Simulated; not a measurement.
The gradient vanishes at this geometry of [H6NSi2]− (point group C2v).

```xyz
9

Si     1.5467    -0.0719     0.0000
N     -0.0005    -0.7642     0.0000
Si    -1.5467    -0.0698     0.0000
H      3.0366     0.5148     0.0000
H      2.2119    -1.4715     0.0000
H      1.0949     1.4055     0.0000
H     -3.0359     0.5188     0.0000
H     -2.2138    -1.4687     0.0000
H     -1.0931     1.4070     0.0000
```
Charge -1, spin multiplicity 1.

Question: A frequency calculation with PBE0/def2-TZVPD, restricted as run follows. What does it show?

Answer: Saddle of order 3, 1487i, 1109i, 344i cm⁻¹. Harmonic wavenumbers (cm⁻¹): 1487i, 1109i, 344i, 123, 244, 596, 722, 817, 820, 831, 1055, 1094, 1103, 1312, 1332, 1525, 1553, 1852, 1862, 1882, 1904. The lowest imaginary mode moves mainly the six hydrogens, out of the molecular plane. Stepping along it and relaxing lowers the energy by 5.77 eV: the bonds are kept (that point against this one: H–Si 1.51/1.52 against 1.54/1.55/1.60 Å; N–Si 1.64 against 1.70 Å; sorted bond angles differing by up to 69°), and the planar silicon centres become tetrahedral, giving a non-planar C2v structure (minimum).  So large a drop along so stiff a mode may mean that the electronic configuration changes on the way.
